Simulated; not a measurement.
# Abstraction of H: SiH2(CH3)Cl + C2H2I → SiH(CH3)Cl + C2H3I

Species: SiH2(CH3)Cl ((chlorosilyl)methane), singlet; C2H2I `[H]/[C]=C\I`, doublet; SiH(CH3)Cl, doublet; C2H3I (vinyl iodide) `C=CI`, singlet. A radical takes H: the energy is the difference in strength between the Si–H bond broken and the C–H bond made.

Shapes, held fixed at every level: PBE0-D4/def2-TZVP. Programs: an electronic-structure code. The zero-point and thermal change to 298 K, harmonic and unscaled (PBE0-D4/def2-TZVP), is +11.3 kJ/mol.

```json
{"level": "HF/def2-SVP", "kind": "Hartree–Fock", "ΔH(298 K) (kJ/mol)": "-35.1", "core time (sum over the molecules)": "–"}
{"level": "PBE-D4/def2-TZVPP", "kind": "GGA", "ΔH(298 K) (kJ/mol)": "-69.7", "core time (sum over the molecules)": "19 s"}
{"level": "r2SCAN-D4/def2-TZVPP", "kind": "meta-GGA", "ΔH(298 K) (kJ/mol)": "-59.1", "core time (sum over the molecules)": "34 s"}
{"level": "B3LYP-D4/def2-TZVPP", "kind": "global hybrid", "ΔH(298 K) (kJ/mol)": "-60.5", "core time (sum over the molecules)": "27 s"}
{"level": "PBE0-D4/def2-TZVPP", "kind": "global hybrid", "ΔH(298 K) (kJ/mol)": "-69.2", "core time (sum over the molecules)": "21 s"}
{"level": "r2SCAN0-D4/def2-TZVPP", "kind": "global hybrid", "ΔH(298 K) (kJ/mol)": "-60.6", "core time (sum over the molecules)": "36 s"}
{"level": "B2PLYP/def2-TZVPP", "kind": "double hybrid", "ΔH(298 K) (kJ/mol)": "-63.0", "core time (sum over the molecules)": "35 s"}
```

B2PLYP/def2-TZVPP gives ΔH(298 K) = -63.0 kJ/mol; the levels span -69.7 to -35.1. The median of the levels is -60.6. No measured value is set beside it here. Spin contamination: C2H2I (⟨S²⟩ up to 0.98). Open shells run unrestricted unless RO is named. For atoms past krypton def2 sets carry core potentials with scalar relativity. Correlated rows may include outer-core shells of I, which these sets cover unevenly. Core time is wall time times threads, on shared x86 and Arm servers, and rough.

Time and hardware: 32 timed runs behind this (inputs of 5 to 8 atoms) needed 1.2 to 74 s of wall time each (median 3.1 s), on 2 to 4 threads of AMD EPYC 7R13 or Arm Neoverse V1 (where recorded). Of these: PBE-D4/def2-TZVPP single point (4 runs), 1.2 to 3.2 s each; B3LYP-D4/def2-TZVPP single point (4 runs), 1.5 to 4.8 s each; r2SCAN-D4/def2-TZVPP single point (4 runs), 2.4 to 5 s each; PBE0-D4/def2-TZVP vibrational analysis (4 runs), 34 to 74 s each. Each time covers all that its run computed. Some hosts were shared with other jobs. The program was a development build.
